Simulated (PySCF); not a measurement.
## Finite-field polarisability of Br⁺ (bromine, charge +1)

[Ar] 3d10 4s2 4p4, high-spin 3P determinant. Computed with PySCF 2.14 in x2c-TZVPPall with one added diffuse shell each of s, p, d type (7s6p5d1f, 57 functions), with scalar relativity by spin-free X2C-1e. Frozen: [Ar] 3d10. Energy changes in a uniform field (μhartree):

```
axis  F (au)        HF       MP2      CCSD   CCSD(T)
   x  0.0041  -100.659   -99.894   -99.553   -99.541
   x  0.0082  -402.687  -399.629  -398.268  -398.220
   y  0.0039   -97.809   -97.731   -97.412   -97.533
   y  0.0078  -391.346  -391.042  -389.767  -390.253
```

By symmetry the remaining axis equals x.

Derive α along x at CCSD(T) from the two fields.

With ΔE = −αF²/2 − γF⁴/24, α = −(16 ΔE(F) − ΔE(2F))/(6F²) = 11.84 bohr³.

And the mean polarisability at each level?

The components xx, yy, zz at CCSD(T) are 11.84, 12.82, 11.84, the third axis being equal by symmetry to one of the two computed. Means: HF 12.27, MP2 12.21, CCSD 12.17, CCSD(T) 12.17 bohr³.
